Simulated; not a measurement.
`CC(C)S[SiH3]` + `C[SiH](N)O` → `C[SiH](N)O[SiH3]` + `CC(C)S`  (ligand exchange at the Si–S bond)

Calculated with an electronic-structure code (gas phase, PBE0-D4/def2-TZVP geometries, no zero-point term in ΔE). CCSD(T)/CBS is the MP2 limit (def2-TZVPP, def2-QZVPP) plus CCSD(T) − MP2 in def2-TZVPP, frozen cores. Functionals use def2-TZVPP. B3LYP here is the variant with VWN-RPA as its local correlation; programs differ in this. One conformer a species, not always the lowest.

| level | ΔE (kJ/mol) | difference from CCSD(T)/CBS |
| --- | --- | --- |
| PBE-D4 | -35.7 | 14.8 |
| r2SCAN-D4 | -47.3 | 3.2 |
| PBE0-D4 | -41.2 | 9.3 |
| B3LYP-D4 | -54.3 | -3.8 |
| ωB97X-V | -52.4 | -1.9 |
| ωB97M-V | -51.7 | -1.2 |
| B2PLYP | -55.9 | -5.4 |
| PBE | -37.2 | 13.3 |
| r2SCAN | -47.6 | 2.9 |
| PBE0 | -42.4 | 8.1 |
| B3LYP | -56.8 | -6.3 |
| HF/def2-TZVPP | -74.9 | -24.4 |
| MP2/def2-TZVPP | -50.5 | 0.0 |
| SCS-MP2/def2-TZVPP | -57.4 | -6.9 |
| CCSD/def2-TZVPP | -57.7 | -7.2 |
| CCSD(T)/def2-TZVPP | -53.5 | -3.0 |
| HF/def2-QZVPP | -76.9 | -26.4 |
| MP2/def2-QZVPP | -49.5 | 1.0 |
| SCS-MP2/def2-QZVPP | -56.2 | -5.7 |
| HF/CBS(def2) | -77.2 | -26.7 |
| MP2/CBS(def2) | -47.5 | 3.0 |
| CCSD/CBS(def2) | -54.7 | -4.2 |
| CCSD(T)/CBS | -50.5 | 0 |

Largest T1 diagnostic among the species: 0.011.

From PBE to PBE0 (25 % exact exchange), in def2-TZVPP and without D4, ΔE moves by −5.2 kJ/mol. In def2-TZVPP, CCSD(T) changes the Hartree–Fock value by +21.3 kJ/mol (the triples alone add +4.2 kJ/mol) and MP2 changes it by +24.4 kJ/mol.

CCSD(T)/CBS has its own doubt, a few kJ/mol and more with outer-core shells, so smaller differences from it don't rank the levels.

Wall-clock times of runs on species here (11 to 15 atoms): PBE0-D4/def2-TZVPP single point (4 runs), 1.8 to 3.5 s each on 2 to 4 threads, plus one NVIDIA H100 GPU for 2 of the runs; PBE0-D4/def2-TZVP vibrational analysis (2 runs), 93 s to 2.5 min each on 2 to 4 threads. The processor was AMD EPYC 7R13 (where recorded). Some hosts and some GPUs were shared, and the program was a development build.
